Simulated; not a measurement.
Reaction (redistribution): `CC(=S)O[SiH2]O` + `C=[C]([AlH2])[GeH3]` → `C=[C]([AlH2])[SiH2]O` + `CC(=S)[O][GeH3]`

Program: an electronic-structure code. Geometries: PBE0-D4/def2-TZVP. ΔE: electronic, gas phase. CBS: MP2 limit from def2 TZ/QZ plus the TZ coupled-cluster correction, frozen cores. DFT in def2-TZVPP. For Ge outer-core shells are correlated without core-valence functions, which leaves a few kJ/mol of doubt a bond. Scalar relativity is left out up to krypton. Each species was taken in one conformer, which may not be the lowest.

| level | ΔE (kJ/mol) | difference from CCSD(T)/CBS |
| --- | --- | --- |
| PBE-D4 | 51.7 | -9.5 |
| r2SCAN-D4 | 56.3 | -4.9 |
| B2PLYP | 57.7 | -3.5 |
| PBE | 51.8 | -9.4 |
| PBE0 | 55.6 | -5.6 |
| SCS-MP2/def2-TZVPP | 59.2 | -2.0 |
| CCSD(T)/def2-TZVPP | 60.3 | -0.9 |
| HF/def2-QZVPP | 58.2 | -3.0 |
| HF/CBS(def2) | 58.1 | -3.1 |
| MP2/CBS(def2) | 61.9 | 0.7 |
| CCSD(T)/CBS | 61.2 | 0 |

Largest T1 diagnostic among the species: 0.015.

From PBE to PBE0 (25 % exact exchange), in def2-TZVPP and without D4, ΔE moves by +3.8 kJ/mol.

CCSD(T)/CBS has its own doubt, a few kJ/mol and more with outer-core shells, so smaller differences from it don't rank the levels.

Wall-clock times of runs on species here: PBE0-D4/def2-TZVP vibrational analysis (2 runs), 2.9 to 4.2 min each. They ran on 4 threads (processor not recorded). Development build of the program.
